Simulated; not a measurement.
Geometry optimisation, RKS PBE0-D4/STO-3G.

The input (input.yaml):

```yaml
crystal:
  periodic: [false, false, false]
  atoms:
    - { symbol: B, position_ang: [1.2953, -1.698, 1.2436] }
    - { symbol: "N", position_ang: [1.8986, -0.5859, 0.3553] }
    - { symbol: C, position_ang: [2.0622, -1.0982, -1.0192] }
    - { symbol: B, position_ang: [1.0765, 0.6741, 0.3756] }
    - { symbol: O, position_ang: [0.3935, 1.187, -0.8604] }
    - { symbol: Al, position_ang: [-1.3453, 0.604, -0.8321] }
    - { symbol: Si, position_ang: [-2.9908, 1.8434, 0.2664] }
    - { symbol: H, position_ang: [0.2296, -2.0881, 0.9392] }
    - { symbol: H, position_ang: [1.795, -2.0055, 2.2547] }
    - { symbol: H, position_ang: [1.1358, -1.4127, -1.4497] }
    - { symbol: H, position_ang: [2.7764, -1.9705, -0.9676] }
    - { symbol: H, position_ang: [2.5899, -0.3161, -1.6279] }
    - { symbol: H, position_ang: [0.8657, 1.3162, 1.3638] }
    - { symbol: H, position_ang: [-1.7309, -0.7994, -1.4924] }
    - { symbol: H, position_ang: [-3.1287, 3.1498, -0.3638] }
    - { symbol: H, position_ang: [-4.2978, 1.1715, 0.1767] }
    - { symbol: H, position_ang: [-2.644, 2.0279, 1.6782] }
basis:
  gaussian: { orbitals: STO-3G }
hamiltonian:
  xc: pbe0
  dispersion: d4
relax:
  f_tol: 0.02
  max_steps: 40
scf:
  lower_state_search: "off"
```

Launched with:

```bash
$ dft run input.yaml --threads 1 --pin off --max-ram 2048MiB --backend cpu --events-out ev --progress --plain --runs-dir out
```

Where does it end, and by what steps?

It did not converge within its limit. Limits of this set-up: minimal basis. After 39 steps the energy has fallen by 3.439 eV; H14 moved furthest, 2.82 Å.

```
step  energy less start (eV)  largest force component (eV/Å)  accepted
   0                  0.0000                           3.344       yes
   2                 -1.4278                           1.243       yes
   4                 -2.0752                           0.915       yes
   6                 -2.5129                           0.657       yes
   8                 -2.7530                           0.419       yes
  10                 -2.8973                           0.166       yes
  12                 -2.9910                           0.349       yes
  14                 -3.0800                           0.365       yes
  16                 -3.1589                           0.409       yes
  18                 -3.2848                           0.291       yes
  20                 -3.3532                           0.410       yes
  22                 -3.4251                           0.158       yes
  24                 -3.4304                           0.089       yes
  26                 -3.4329                           0.024       yes
  28                 -3.4335                           0.056       yes
  30                 -3.4341                           0.050       yes
  32                 -3.4346                           0.083       yes
  34                 -3.4361                           0.040       yes
  36                 -3.4372                           0.064       yes
  38                 -3.4381                           0.175        no
  39                 -3.4375                           0.099        no
```

```xyz
17
Properties=species:S:1:pos:R:3
B 1.917 -1.421 1.550
N 1.365 -1.037 0.320
C 1.893 -1.601 -0.963
B 0.265 -0.069 0.212
O -0.181 0.263 -1.003
Al -1.461 1.357 -1.317
Si -2.858 2.076 0.344
H 2.801 -2.189 1.579
H 1.482 -0.961 2.534
H 1.111 -2.181 -1.479
H 2.748 -2.259 -0.754
H 2.214 -0.790 -1.636
H -0.156 0.363 1.223
H -1.541 1.713 -2.768
H -3.547 3.293 -0.025
H -3.887 1.098 0.629
H -2.186 2.345 1.596
```

Run time: 3.5 min on 1 thread of Arm Neoverse V1 (shared host), peak memory 0.21 GiB.
